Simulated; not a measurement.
`C[O][Mg][NH2]`. Total charge 0; spin multiplicity 1.

```csv
atom,x (Å),y (Å),z (Å)
C1,-1.219,-1.366,-1.165
O2,-0.452,-0.498,-0.425
Mg3,0.541,0.610,0.520
N4,1.599,1.792,1.529
H5,-0.601,-2.074,-1.737
H6,-1.854,-0.835,-1.890
H7,-1.889,-1.964,-0.530
H8,1.899,1.661,2.483
H9,1.975,2.674,1.216
```

**Question.** What are the harmonic wavenumbers in cm⁻¹ at PBE0-D4/def2-TZVP (finite differences of forces, unscaled)? (Best estimate.)

**Answer.** The program gave: 4i, 72, 76, 148, 156, 269, 487, 539, 794, 1190, 1190, 1282, 1486, 1494, 1494, 1558, 2964, 3011, 3011, 3589, 3670.

Wall time of a run on this molecule: PBE0-D4/def2-TZVP vibrational analysis, 92 s. It ran on 4 threads of Arm Neoverse N1. Shared host; development build.
